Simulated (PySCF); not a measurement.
# Dipole moment and polarisability of trans-Ti(OMe2)2F4

trans-Ti(OMe2)2F4, C4H12F4O2Ti (singlet state).
Structure used (PBE0-D3(BJ)/def2-SVP), in Å, numbered top down from 1:
```
atom  x, y, z in Å
Ti1   -0.0193    0.0232   -0.0047
O2     0.3815    0.4535    2.0723
C3    -0.5885    0.9669    2.9703
C4     1.6186    0.1651    2.7038
H5    -1.5039    1.1424    2.3990
H6    -0.2184    1.9052    3.4146
H7    -0.7853    0.2331    3.7692
H8     2.0233    1.0812    3.1642
H9     1.4687   -0.6029    3.4803
H10    2.3031   -0.1946    1.9310
O11   -0.4039   -0.4215   -2.0780
C12   -0.9150    0.5243   -3.0032
C13   -0.1278   -1.6800   -2.6714
H14   -1.0767    1.4592   -2.4602
H15   -1.8605    0.1499   -3.4280
H16   -0.1848    0.6867   -3.8129
H17   -1.0504   -2.0964   -3.1076
H18    0.6319   -1.5583   -3.4607
H19    0.2379   -2.3408   -1.8808
F20    1.7696    0.0321   -0.0451
F21   -1.7008    0.1350    0.5984
F22   -0.1002    1.6909   -0.6497
F23   -0.0416   -1.7648    0.0776
```

Level: CAM-B3LYP/def2-SVPD (PySCF), static field, nuclei fixed, core orbitals frozen in the response. The polarisability tensor in these axes (au):

```
x    92.32  -2.53   3.99
y    -2.53  92.50   4.22
z     3.99   4.22 110.45
```

Task: Give the principal values, the mean and the anisotropy Δα = √{½[(α1 − α2)² + (α2 − α3)² + (α1 − α3)²]}.

Result: Principal values 88.36, 94.94 and 111.98 au; mean 98.43 au = 14.59 Å³ = 16.23 × 10⁻⁴⁰ C²·m²/J; Δα = 21.11 au (21 % of the mean).

Task: What is the dipole moment?

Result: 0.12 D at this geometry.

Task: Find the Langevin capture rate constant for NH4+ (18.034 u) meeting this molecule (216.025 u), k = 2.342 × 10⁻⁹ cm³/s × √(α in Å³ / reduced mass in u).

Result: The reduced mass is 16.64 u, so k = 2.19 × 10⁻⁹ cm³/s.

Task: Along which axes do the principal values lie, and how far do the nuclei extend along each?

Result: Largest value along (0.17, 0.19, 0.97), where the nuclei span 7.23 Å; middle along (-0.70, 0.71, -0.01), 3.65 Å; least along (0.69, 0.68, -0.25), 2.68 Å. The response follows the extents in order.

Task: Give the eigenvalues of the traceless quadrupole moment Θ = ½Σq(3rr − r²1), origin at the centre of nuclear charge.

Result: -20.26, -13.31, 33.58 D·Å. The values depend on the origin, since the dipole doesn't vanish. The electronic extent ⟨r²⟩ about the same centre is 2256 bohr², a root-mean-square distance of 2.40 Å for the 110 electrons.

Task: Orientational against electronic polarisability at 273 K (dilute gas, rigid molecules)?

Result: In Gaussian units μ²/3kT = 0.12 Å³ against 14.59 Å³, a ratio of 0.01; the Debye molar polarisation (4π/3)N_A(α + μ²/3kT) is 37.1 cm³/mol, leaving out the vibrational part.

Isolated species at its PBE0-D3(BJ)/def2-SVP geometry, gas phase.

Time and hardware: the TDDFT CAM-B3LYP/def2-SVPD run behind this (23 atoms in its input) took 3.3 min of wall time on 2 threads of Intel Xeon Platinum 8259CL, with a peak memory of 3 GiB. The host was shared, so the time is rough.
